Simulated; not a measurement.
# Reading a saddle point

A first-order saddle point of C₂H₈AlN, closed shell, PBE0-D4/def2-TZVP, with one imaginary mode of 1405i cm⁻¹:

```xyz
12
angstrom
Al -0.2257 0.2747 -0.1823
N 0.9728 -1.2706 -0.1530
C -1.6216 -0.9390 -0.2850
H -0.2075 -1.6183 0.0302
C 0.4814 1.9959 0.3992
H 1.5220 -1.4718 0.6729
H 1.4629 -1.6327 -0.9618
H -2.6261 -0.7922 0.1089
H -1.6615 -1.5827 -1.1713
H 0.9549 1.9239 1.3832
H 1.2466 2.3540 -0.2969
H -0.2982 2.7589 0.4556
```

Basis: def2-TZVPP and def2-QZVPP; cores frozen in the correlated methods. Extrapolation: Hartree–Fock as exp(−7.88 √X), correlation as X^−2.97.

(1) Which contacts change along the imaginary mode, and what lies on either side? (A judgement: the text doesn't fix the answer.)

(2) Which side is lower, and how far does the saddle lie above each? (To be estimated.)

No T1 diagnostic of these runs exceeds 0.014. The restricted Hartree–Fock reference is unstable towards an unrestricted one at one or more of these structures.

Answers

(1) Computed: The step is C₂H₈AlN ([CH3][Al]([CH3])[NH2]) → C₂H₅Al ([CH2][Al][CH3]) + NH₃ (still joined by a long Al–N bond), with the molecules in contact on both sides. Shortening one way: N2–H4; lengthening the same way: Al1–N2, C3–H4.
```
  pair  one side (Å)  saddle (Å)  other side (Å)
 N2–H4          3.27        1.24            1.02
Al1–N2          1.77        1.96            2.05
 C3–H4          1.09        1.60            2.81
```

(2) The calculation gives: The side with Al1–N2, C3–H4 short is lower by 56.47 kcal/mol; the saddle lies 73.06 kcal/mol above it and 16.59 kcal/mol above the other (CCSD(T) at an estimated basis limit (MP2 extrapolated from triple and quadruple zeta, plus CCSD(T) − MP2 in triple zeta); electronic energies).

Labels in which every atom is bracketed show which atoms are joined, not bond orders.

For scale, one of the runs: CCSD(T)/def2-TZVPP, 247 basis functions, launched by `dft run in.yaml --threads 4 --pin off --events-out ev --progress --plain --max-ram 9574MiB`. Hardware: 4 CPU threads of an Intel Xeon, shared host. Wall time 2.1 min; peak host memory 5 GiB.
